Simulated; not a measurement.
Polarisabilities and homonuclear dispersion coefficients (atomic units). Code: a radial shooting solver on a logarithmic mesh with Libxc functionals. Model: non-relativistic Kohn-Sham, PBE, spin-unpolarised, spherical densities, point nucleus. Response by self-consistent Sternheimer equations with the Hartree and adiabatic LDA kernel. For heavy and open-shell atoms this level of theory can miss by tens of per cent. "Uncoupled" leaves out the induced potential. Quadrupole and octupole values are given only where no p, d or f shell is open. The Sternheimer factor gamma scales a distant field gradient at the nucleus by 1 - gamma.

Sm: configuration [Xe] 4f6 6s2; alpha1 (bohr^3) 222.0; alpha1, uncoupled 437.4; C6 3841; recommended alpha1 192 +/- 20
Al+: configuration [Ne] 3s2; alpha1 (bohr^3) 23.74; alpha1, uncoupled 40.83; alpha2 (bohr^5) 129.3; alpha3 (bohr^7) 1128; C6 119.2; C8 3953; Sternheimer gamma -0.703
Ar+: configuration [Ne] 3s2 3p5; alpha1 (bohr^3) 7.084; alpha1, uncoupled 11.07; C6 31.96
V+: configuration [Ar] 3d4; alpha1 (bohr^3) 21.54; alpha1, uncoupled 27.10; C6 82.16
Nb: configuration [Kr] 4d4 5s1; alpha1 (bohr^3) 108.5; alpha1, uncoupled 194.7; C6 1252; recommended alpha1 98 +/- 8
Ce3+: configuration [Xe] 4f1; alpha1 (bohr^3) 7.677; alpha1, uncoupled 13.60; C6 48.05
Cm: configuration [Rn] 5f7 6d1 7s2; alpha1 (bohr^3) 205.9; alpha1, uncoupled 431.4; C6 3724; recommended alpha1 144 +/- 25
At3+: configuration [Hg] 6p2; alpha1 (bohr^3) 13.76; alpha1, uncoupled 25.18; C6 95.79

Recommended values: Schwerdtfeger and Nagle, table of static dipole polarisabilities (2023 update), measured or computed.

Beside tabulated values, note that relativity, absent from the non-relativistic runs, is large for the heavy elements, and spin-unpolarised runs miss the spin-polarisation part of the exchange energy of open shells.

Timing: 8 timed runs behind this needed 0.17 to 1.1 s of wall time each (median 0.55 s), on one thread (processor not recorded).
